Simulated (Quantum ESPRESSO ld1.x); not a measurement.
Po58+, 26 electrons, occupied as [Ar] 3d8. Calculated with ld1.x of Quantum ESPRESSO 7.5: Dirac Kohn-Sham, BLYP, spin-unpolarised, spherical densities, point nucleus; open shells are shared between the two j in proportion to 2j + 1.

Unscreened Slater integrals over Kohn-Sham orbitals (cm^-1). Large and small components are both included. Empty in this configuration: 4p1/2, 4p3/2, 4s1/2.

F0(4p3/2,4p3/2): 586620
F2(4p3/2,4p3/2): 300950
F0(4p3/2,4p1/2): 605470
G2(4p3/2,4p1/2): 299260
F0(4p3/2,4s1/2): 599760
G1(4p3/2,4s1/2): 396690
F0(4p3/2,3d5/2): 742560
F2(4p3/2,3d5/2): 219990
G1(4p3/2,3d5/2): 69911
G3(4p3/2,3d5/2): 71633
F0(4p3/2,3d3/2): 747180
F2(4p3/2,3d3/2): 215870
G1(4p3/2,3d3/2): 69775
G3(4p3/2,3d3/2): 70230
F0(4p1/2,4p1/2): 627450
F0(4p1/2,4s1/2): 620560
G1(4p1/2,4s1/2): 407950
F0(4p1/2,3d5/2): 783710
G3(4p1/2,3d5/2): 79233
F0(4p1/2,3d3/2): 788890
G1(4p1/2,3d3/2): 77757
F0(4s1/2,4s1/2): 614590
F0(4s1/2,3d5/2): 767600
G2(4s1/2,3d5/2): 74685
F0(4s1/2,3d3/2): 772220
G2(4s1/2,3d3/2): 73626
F0(3d5/2,3d5/2): 1326800
F2(3d5/2,3d5/2): 684610
F4(3d5/2,3d5/2): 442540
F0(3d5/2,3d3/2): 1346700
F2(3d5/2,3d3/2): 690570
G2(3d5/2,3d3/2): 673280
G4(3d5/2,3d3/2): 434940
F0(3d3/2,3d3/2): 1368100
F2(3d3/2,3d3/2): 698110

The run behind this took 0.78 s of wall time on one thread (processor not recorded).
